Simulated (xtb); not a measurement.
Someone meant to run GFN2-xTB with ALPB(water) run with xtb on C4H12GeO4, charge +1, doublet, geometry from GFN2-xTB (a state made from the parent by changing its charge; the spin is typed, not shown lowest).

Input for xtb:
```
$ xtb mol.xyz --gfn 2 --uhf 1 --alpb water --json

# file mol.xyz
21

C     -0.85513469    -2.39736386    -1.34500677
O     -0.61226248    -1.01230050    -1.27899882
Ge     0.00000000     0.00000000    -0.00000000
O     -0.49832765     1.63148180    -0.35410778
C     -1.67529819     2.15005364    -0.92644339
O     -0.62638986    -0.63133520     1.49816796
C     -0.19686169    -0.48524951     2.83080031
O      1.73697999     0.01215390     0.13493863
C      2.72729457     0.73255974    -0.55935016
H     -1.61711855    -2.53317681    -2.12196376
H     -1.20340163    -2.80920433    -0.39789743
H      0.04495039    -2.92536068    -1.68113069
H     -2.42274453     2.34399118    -0.14822409
H     -2.09095230     1.49980038    -1.69606725
H     -1.39922740     3.12031997    -1.35666995
H      0.88802427    -0.43010566     2.91968300
H     -0.66091135     0.39812667     3.28491209
H     -0.57847750    -1.36166073     3.36838703
H      3.03870549     0.18324283    -1.45555731
H      2.40632965     1.73950962    -0.82571832
H      3.59482344     0.77451758     0.11024668

# file .CHRG
2
```

What the program printed (banner, timings and long lists left out):

```
   ID    Z sym.   atoms
    1    6 C      1, 5, 7, 9
    2    8 O      2, 4, 6, 8
    3   32 Ge     3
    4    1 H      10-21

           -------------------------------------------------
          |                Calculation Setup                |
           -------------------------------------------------

           -------------------------------------------------
          |                 G F N 2 - x T B                 |
           -------------------------------------------------

      * Solvation model:               ALPB
        Solvent                        water
        Parameter file                 internal GFN2-xTB/ALPB
        Dielectric constant                8.0200E+01
        Reference state                gsolv [1 M gas/solution]
        Free energy shift                  1.0808E-03 Eh       6.7819E-01 kcal/mol
        Temperature                        2.9815E+02 K
        Density                            1.0000E+00 kg/L
        Solvent mass                       1.8000E+01 g/mol
        Interaction kernel             P16
        Born radius scaling (c1)           1.4744E+00
        Born radii integrator          GBOBC
        Born offset                        0.0000E+00 a0       0.0000E+00 AA
        H-bond correction              true
        Ion screening                  false
        Surface tension                    1.0000E-05 Eh       1.5569E+01 dyn/cm
        Grid points                               230 per atom

          ...................................................
          :                      SETUP                      :
          :.................................................:
          :  # basis functions                  54          :
          :  # atomic orbitals                  53          :
          :  # shells                           31          :
          :  # electrons                        54          :
          :  max. iterations                   250          :
          :  Hamiltonian                  GFN2-xTB          :
          :  restarted?                      false          :
          :  GBSA solvation                   true          :
          :  PC potential                    false          :
          :  electronic temp.          300.0000000     K    :
          :  accuracy                    1.0000000          :
          :  -> integral cutoff          0.2500000E+02      :
          :  -> integral neglect         0.1000000E-07      :
[...]
         :: total energy             -32.032091929668 Eh    ::
[...]
 ---------------------------------------------------------------------------
     1   6 C    3.716 --     2 O    1.008    11 H    0.960    12 H    0.833
                            10 H    0.810
     2   8 O    2.326 --     3 Ge   1.052     1 C    1.008
     3  32 Ge   4.374 --     2 O    1.052     8 O    1.052     4 O    1.052
                             6 O    1.052
     4   8 O    2.326 --     3 Ge   1.052     5 C    1.008
     5   6 C    3.716 --     4 O    1.008    14 H    0.960    13 H    0.832
                            15 H    0.810
     6   8 O    2.326 --     3 Ge   1.052     7 C    1.008
     7   6 C    3.716 --     6 O    1.008    16 H    0.960    17 H    0.833
                            18 H    0.810
     8   8 O    2.326 --     3 Ge   1.052     9 C    1.008
     9   6 C    3.716 --     8 O    1.008    20 H    0.960    19 H    0.832
                            21 H    0.810
    10   1 H    0.845 --     1 C    0.810
    11   1 H    0.978 --     1 C    0.960
    12   1 H    0.873 --     1 C    0.833
    13   1 H    0.873 --     5 C    0.832
    14   1 H    0.978 --     5 C    0.960
    15   1 H    0.844 --     5 C    0.810
    16   1 H    0.978 --     7 C    0.960
    17   1 H    0.873 --     7 C    0.833
    18   1 H    0.845 --     7 C    0.810
    19   1 H    0.873 --     9 C    0.832
    20   1 H    0.978 --     9 C    0.960
    21   1 H    0.845 --     9 C    0.810
 ---------------------------------------------------------------------------

Topologies differ in total number of bonds
Writing topology from bond orders to xtbtopo.mol

molecular dipole:
                 x           y           z       tot (Debye)
 q only:       -0.000       0.001      -0.001
   full:       -0.000       0.001      -0.001       0.004
molecular quadrupole (traceless):
                xx          xy          yy          xz          yz          zz
 q only:       -0.035       0.581       0.102       0.670      -0.598      -0.067
  q+dip:        0.011      -0.114      -0.016      -0.125       0.109       0.006
   full:       -0.008       0.170       0.032       0.199      -0.179      -0.024

           -------------------------------------------------
          | TOTAL ENERGY              -32.032091929668 Eh   |
          | GRADIENT NORM               0.036521152064 Eh/α |
          | HOMO-LUMO GAP               0.000010082399 eV   |
           -------------------------------------------------

normal termination of xtb
```

Q: Find the mistake and give the fix.

A: A .CHRG file left from another job sets the charge, as no --chrg was typed. The run ends without an error, but with the wrong result: -32.03209 Eh against -32.49007 Eh for the correct input (287.4 kcal/mol). Signs: 54 electrons, an even count that cannot be a doublet; printed gap 0.00 eV in place of 5.69 eV (both runs have a degenerate, partly filled top pair of orbitals: with 1.0 electron in each the gap is read within the pair, with 1.5 in each, as for the correct input, from the pair to the next level); gradient norm 0.037 Eh/bohr in place of 0.012 Eh/bohr. Mend: type --chrg 1 and delete the file; deleting it alone would run the neutral molecule.
```diff
-$ xtb mol.xyz --gfn 2 --uhf 1 --alpb water --json
+$ xtb mol.xyz --gfn 2 --chrg 1 --uhf 1 --alpb water --json
-# file .CHRG
-2
-
```
